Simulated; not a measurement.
Results of a calculation; reference values are marked as such.
Problem. Valence configurations of Hs I (all share [Rn]). Code: a radial shooting solver on a logarithmic mesh with Libxc functionals. Model: scalar-relativistic Kohn-Sham, LDA (Slater exchange, Perdew-Wang correlation), spin-polarised, spherical densities, finite nucleus; open shells are filled with parallel spins first (spin-orbit coupling, left out, can overturn this in heavy ions); Fermi nuclear charge, rms radius 5.97 fm (estimated from 0.836 A^(1/3) + 0.57 fm). Order these by energy: 5f14 6d4 7s2 7p2; 5f13 6d5 7s2 7p2; 5f14 6d7 7s1; 5f13 6d6 7s2 7p1; 5f14 6d8; 5f14 6d6 7s2; 5f12 6d8 7s2; 5f13.5 6d7 7s1.5; 5f13 6d7 7s2; 5f14 6d5 7s2 7p1.

Solution. From the lowest, in eV above it: 5f14 6d6 7s2 0.000; 5f14 6d7 7s1 2.852; 5f14 6d5 7s2 7p1 3.280; 5f14 6d8 7.090; 5f14 6d4 7s2 7p2 10.425; 5f13.5 6d7 7s1.5 21.041; 5f13 6d7 7s2 40.679; 5f13 6d6 7s2 7p1 45.244; 5f13 6d5 7s2 7p2 50.864; 5f12 6d8 7s2 85.816. NIST lists [Rn] 5f14 6d6 7s2 as the ground configuration; this level of theory agrees among the configurations tried. The energies are those of spherical high-spin densities, not of single terms.

Time and hardware: 10 timed runs behind this needed 0.45 to 0.48 s of wall time each (median 0.46 s), on one thread (processor not recorded).
